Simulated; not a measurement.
Values are calculated unless marked as measured or tabulated.
Species: Rn2+. Configuration: [Hg] 6p4.

Code: a radial shooting solver on a logarithmic mesh with Libxc functionals. Model: Dirac Kohn-Sham, PBE, spin-unpolarised, spherical densities, finite nucleus; open shells are shared between the two j in proportion to 2j + 1; Fermi nuclear charge, rms radius 5.6915 fm.

Energy parts (eV):
total: -642482.30
kinetic: 761067.48
electron-nucleus: -1635093.91
Hartree: 243071.31
exchange-correlation: -11527.19

Orbitals (lengths in bohr, moments of r in powers of bohr):
orbital	occ.	eigenvalue (eV)	<r^4>	<r>
1s1/2	2	-98375.34	2.787e-07	0.01505
2s1/2	2	-17914.18	0.00003909	0.06253
2p1/2	2	-17246.18	0.00002275	0.05103
2p3/2	4	-14495.73	0.00003891	0.06045
3s1/2	2	-4407.819	0.001400	0.1626
3p1/2	2	-4102.519	0.001201	0.1532
3p3/2	4	-3480.456	0.001780	0.1703
3d3/2	4	-2981.296	0.001149	0.1475
3d5/2	6	-2851.043	0.001290	0.1526
4s1/2	2	-1065.760	0.02968	0.3565
4p1/2	2	-930.7631	0.03081	0.3563
4p3/2	4	-774.4068	0.04451	0.3915
4d3/2	4	-555.0759	0.04926	0.3924
4d5/2	6	-525.9407	0.05478	0.4033
4f5/2	6	-239.6721	0.07009	0.4043
4f7/2	8	-232.6304	0.07404	0.4101
5s1/2	2	-220.4962	0.6239	0.7697
5p1/2	2	-171.5268	0.7954	0.8113
5p3/2	4	-138.8376	1.182	0.8951
5d3/2	4	-68.4531	2.549	1.054
5d5/2	6	-64.0106	2.906	1.088
6s1/2	2	-40.3326	19.52	1.810
6p1/2	1.33333	-28.1511	35.16	2.076
6p3/2	2.66667	-23.7656	54.44	2.318

The highest occupied level is 6p3/2 at -23.766 eV. The density falls to 0.001 e/bohr^3 at r = 4.02 bohr. The electron density at the nucleus is 3.76e+06 e/bohr^3. For comparison, the ionisation energy in NIST's Atomic Spectra Database is 29 eV (semi-empirical). In exact Kohn-Sham theory the highest level is minus the ionisation energy, but local and semilocal functionals leave it too shallow, through self-interaction and a potential that decays too fast; potentials with the right tail come closer.

Beside tabulated values, note that spin-unpolarised runs miss the spin-polarisation part of the exchange energy of open shells.

The run behind this took 0.2 s of wall time on one thread (processor not recorded).
